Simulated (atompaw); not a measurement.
# niobium (Nb): PAW (atompaw) pseudisation with LDA (PW92), scalar-relativistic reference atom.

- Element: niobium
- Generator: atompaw 4.2.0.5
- Type: PAW
- Functional: LDA (PW92)
- Relativity: scalar-relativistic
- Frozen core: [Ar] 3d10
- Valence charge: 13
- Reference configuration: 4s2 4p6 4d5 5s0 5p0
- Partial waves: 4s (bound): rc 1.70 bohr; 5s (bound, empty): rc 2.55 bohr; 4p (bound): rc 2.10 bohr; 5p (bound, empty): rc 2.55 bohr; 4d (bound): rc 2.55 bohr; 4d channel at 3.9 Ry: rc 2.55 bohr
- Local potential: troulliermartins scheme with l = 3 at 0 Ry, radius 2.00 bohr
- Core correction: smooth core density matched at 1.95 bohr
- Augmentation charge: gaussian compensation charge, radius 2.35 bohr; PAW radius 2.55 bohr; waves and projectors: custom polynom vanderbiltortho

All-electron outer shells of the reference configuration (LDA (PW92), scalar-relativistic, ld1.x):

```json
{"shell": "3p", "level (eV)": "-344.62", "outermost node (bohr)": "0.17", "outermost maximum (bohr)": "0.39"}
{"shell": "3d", "level (eV)": "-194.73", "outermost node (bohr)": "–", "outermost maximum (bohr)": "0.33"}
{"shell": "4s", "level (eV)": "-56.70", "outermost node (bohr)": "0.53", "outermost maximum (bohr)": "1.02"}
{"shell": "4p", "level (eV)": "-32.94", "outermost node (bohr)": "0.54", "outermost maximum (bohr)": "1.12"}
{"shell": "5s", "level (eV)": "-3.71", "outermost node (bohr)": "1.41", "outermost maximum (bohr)": "3.12"}
{"shell": "4d", "level (eV)": "-2.10", "outermost node (bohr)": "0.55", "outermost maximum (bohr)": "1.53"}
{"shell": "5p", "level (eV)": "-1.00", "outermost node (bohr)": "1.64", "outermost maximum (bohr)": "4.42"}
```

(1) Estimate the cutoffs (Ry, on a coarse ladder) from which the occupation-weighted sum of valence levels, in a spherical-Bessel basis at the reference potential, stays within 10 and 1 mRy of its value at 400 Ry.

(2) What does a ghost test show?

(3) Is the overlap operator S = 1 + Σ q|β⟩⟨β| positive definite (Bessel basis up to 400 Ry)?

(4) Which valence shell sets the plane-wave cutoff?

## Answers

(1) 21 Ry and 35 Ry.

(2) No extra level below or beside the all-electron valence levels (s, p, d, f tested).

(3) Yes: its lowest eigenvalue is 0.50 (s channel).

(4) 4p: its level needs 25 Ry to come within 1 mRy, against 18 Ry for 4s.

The atompaw run behind this took 11 s of wall time on one thread (processor not recorded).
